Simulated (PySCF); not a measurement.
Method: TPSSh-D3(BJ)/def2-TZVP // B3LYP-D3(BJ)/def2-TZVP (PySCF 2.14.0). Isolated molecules, 0 K electronic values unless said otherwise. Delta-SCF ions had no search for a lower state. Excitations are Tamm–Dancoff values on a coarser integration grid. The basis has no diffuse functions, so Rydberg states are missing or too high.

Reference species (SMILES): `[C-]#[N+]C(C)=O` (neutral, multiplicity 1).

```json
{
  "S1–T1 gap (TDA)": "0.66 eV",
  "vertical ionisation energy (Delta-SCF)": "10.82 eV",
  "T1 excitation (TDA)": "3.90 eV"
}
```

After one change: the S1–T1 gap (TDA) drops by 0.05 eV; the vertical ionisation energy (Delta-SCF) falls by 0.95 eV; the T1 excitation (TDA) falls by 0.57 eV.

Which change was made? The new species is one of these.
A. `C#CC(C)=O`
B. `C[C](=O)[GeH3]`
C. `CC(=O)[SiH3]`
D. `CC(=O)C#N`

A, `C#CC(C)=O`
